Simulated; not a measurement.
Geometry optimisation, DFT PBE-D3(BJ), scalar-relativistic, plane waves, PAW.

The input (input.yaml):

```yaml
crystal:
  lattice:
    - [0.0, 5.43, 5.43]
    - [5.43, 0.0, 5.43]
    - [5.43, 5.43, 0.0]
  atoms:
    - { symbol: Si, position: [0.0, 0.0, 0.0] }
    - { symbol: Si, position: [0.125, 0.125, 0.125] }
    - { symbol: Si, position: [0.0, 0.0, 0.5] }
    - { symbol: Si, position: [0.125, 0.125, 0.625] }
    - { symbol: Si, position: [0.0, 0.5, 0.0] }
    - { symbol: Si, position: [0.125, 0.625, 0.125] }
    - { symbol: Si, position: [0.0, 0.5, 0.5] }
    - { symbol: Si, position: [0.125, 0.625, 0.625] }
    - { symbol: Si, position: [0.5, 0.0, 0.0] }
    - { symbol: Si, position: [0.625, 0.125, 0.125] }
    - { symbol: Si, position: [0.5, 0.0, 0.5] }
    - { symbol: Si, position: [0.625, 0.125, 0.625] }
    - { symbol: Si, position: [0.5, 0.5, 0.0] }
    - { symbol: Si, position: [0.625, 0.625, 0.125] }
    - { symbol: Si, position: [0.5, 0.5, 0.5] }
    - { symbol: Si, position: [0.625, 0.625, 0.625] }
    - { symbol: F, position: [0.2457449, 0.7404217, 0.2511897] }
total_charge: -1
basis:
  ecutwfc: 420.0
kpoints:
  mp_grid: { grid: [2, 2, 2] }
hamiltonian:
  xc: pbe
  dispersion: d3bj
  pseudopotentials: { kind: paw, paw: { folder: soft_1 } }
scf:
  occupations: { method: gaussian, width: 0.02 }
  lower_state_search: "off"
relax:
  f_tol: 0.03
  max_steps: 60
  adjacent_minimum: "off"
```

Run as:

```bash
$ dft run input.yaml --threads 1 --pin off --max-ram 3072MiB --backend cpu --events-out ev --progress --plain --runs-dir out
```

Where does it end, and by what steps?

The run converged. Limits of this set-up: charged cell in a uniform background, uncorrected. After 3 steps the energy has fallen by 0.032 eV; F17 moved furthest, 0.08 Å.

```csv
step,energy less start (eV),largest force component (eV/Å),accepted
0,0.0000,0.266,yes
1,-0.0277,0.084,yes
2,-0.0304,0.040,yes
3,-0.0319,0.003,yes
```

```xyz
17
Lattice="0.0000 5.4300 5.4300 5.4300 0.0000 5.4300 5.4300 5.4300 0.0000" Properties=species:S:1:pos:R:3
Si -0.002 -0.012 -0.004
Si 1.359 1.352 1.358
Si 2.722 2.714 -0.005
Si 4.082 4.059 1.341
Si 2.714 0.000 2.713
Si 4.068 1.354 4.066
Si 5.428 2.714 2.700
Si 6.789 4.076 4.064
Si -0.003 2.714 2.720
Si 1.343 4.059 4.080
Si 2.712 5.429 2.710
Si 4.081 6.798 4.079
Si 2.702 2.715 5.426
Si 4.066 4.076 6.788
Si 5.427 5.439 5.425
Si 6.772 6.798 6.771
F 5.426 2.713 5.424
```

Whether the end is a true minimum wasn't checked by a vibrational analysis.

The run took 35 s on 1 thread of Arm Neoverse V1, on a shared host, peak memory 0.53 GiB.
